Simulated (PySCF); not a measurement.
Ranking problems on computed properties.

Each SMILES stands for a single optimised conformer of the isolated species, non-relativistic unless stated. Electronic properties by PySCF.

Dipoles, sizes and rotational constants follow the conformer. The torsions of the flexible species, by atom-mapped SMILES:
- `[CH3:1][N:2]([CH3:3])[SiH2:4][CH2:5][SiH2:6][Cl:7]`: C1–N2–Si4–C5 167°, N2–Si4–C5–Si6 -170°, Si4–C5–Si6–Cl7 66°
- `[CH3:1][CH:2]([CH3:3])[Si@@H:4]([Cl:5])[SiH2:6][NH2:7]`: C1–C2–Si4–Cl5 175°, C2–Si4–Si6–N7 -67°, H–N7–Si6–Si4 177°, H–N7–Si6–Si4 -43°
- `[CH2:1]=[CH:2][SiH2:3]/[CH:4]=[C:5](\[CH:6]=[CH2:7])[SiH2:8][SiH3:9]`: C1–C2–Si3–C4 -121°, C2–Si3–C4–C5 177°, C4–C5–C6–C7 -178°, C4–C5–Si8–Si9 -3°
- `[CH3:1][SiH2:2][N:3]([CH3:4])[Si@H:5]([CH3:6])[Cl:7]`: C1–Si2–N3–C4 -179°, Si2–N3–Si5–C6 -178°
- `[CH3:1][CH:2]([CH3:3])[NH:4][SiH2:5][SiH2:6][Cl:7]`: C1–C2–N4–Si5 85°, C2–N4–Si5–Si6 49°, N4–Si5–Si6–Cl7 -89°
- `[CH3:1][CH2:2][N:3]([SiH3:4])[Si@H:5]([CH3:6])[Cl:7]`: C1–C2–N3–Si4 89°, C2–N3–Si5–C6 106°
- `[CH2:1]=[CH:2][SiH2:3]/[CH:4]=[C:5](/[CH:6]=[CH2:7])[SiH2:8][SiH3:9]`: C1–C2–Si3–C4 118°, C2–Si3–C4–C5 59°, C4–C5–C6–C7 165°, C4–C5–Si8–Si9 -98°
- `[CH2:1]=[CH:2][C@:3]1([C:4]#[N:5])[CH:6][CH2:7]1`: C1–C2–C3–C4 -137°

The conformers of `C#C[C@@H]1[SiH2]C[SiH2][C@@H](C)[SiH2]1` aren't listed.

(1) Rank by HOMO energy, highest first (PBE0/pcSseg-1 at GFN2-xTB geometries).
A. `CC(C)[Si@@H](Cl)[SiH2]N`
B. `CN(C)[SiH2]C[SiH2]Cl`
C. `C=C[SiH2]/C=C(\C=C)[SiH2][SiH3]`
D. `C#C[C@@H]1[SiH2]C[SiH2][C@@H](C)[SiH2]1`

(2) Rank by HOMO–LUMO gap, highest first (PBE0/pcSseg-1 at GFN2-xTB geometries).
A. `CCN([SiH3])[Si@H](C)Cl`
B. `C#C[C@@H]1[SiH2]C[SiH2][C@@H](C)[SiH2]1`
C. `C=C[SiH2]/C=C(/C=C)[SiH2][SiH3]`
D. `C[SiH2]N(C)[Si@H](C)Cl`
E. `CC(C)N[SiH2][SiH2]Cl`

(3) Give the two extremes of that set in kcal/mol.

(4) Rank by smallest rotational constant, highest first (GFN2-xTB).
A. `C=C[C@]1(C#N)[CH]C1` [radical]
B. `C=C[SiH2]/C=C(/C=C)[SiH2][SiH3]`
C. `C[SiH2]N(C)[Si@H](C)Cl`
D. `C=C[SiH2]/C=C(\C=C)[SiH2][SiH3]`
E. `[CH2]c1ccncc1` [radical]

(5) Rank by dipole moment, highest first (PBE0/pcSseg-1 at GFN2-xTB geometries).
A. `C[SiH2]N(C)[Si@H](C)Cl`
B. `C=C[SiH2]/C=C(\C=C)[SiH2][SiH3]`
C. `CCN([SiH3])[Si@H](C)Cl`
D. `C=C[SiH2]/C=C(/C=C)[SiH2][SiH3]`
E. `CN(C)[SiH2]C[SiH2]Cl`
F. `CC(C)N[SiH2][SiH2]Cl`

Answers

(1) B (-6.37 eV), C (-7.10 eV), D (-7.27 eV), A (-7.37 eV).

(2) D (7.85 eV), B (7.67 eV), A (7.41 eV), E (6.37 eV), C (5.51 eV).

(3) `C=C[SiH2]/C=C(/C=C)[SiH2][SiH3]`: 127 kcal/mol; `C[SiH2]N(C)[Si@H](C)Cl`: 181 kcal/mol.

(4) E (1.885 GHz), A (1.742 GHz), C (0.800 GHz), B (0.490 GHz), D (0.367 GHz).

(5) E (2.57 D), F (2.16 D), A (1.81 D), C (1.50 D), D (0.68 D), B (0.33 D).

Run times: 10 timed runs behind this (inputs of 13 to 23 atoms) took 35 s to 2.2 min of wall time each (median 43 s), on one thread of various Arm Neoverse processors. The hosts were shared with other jobs.
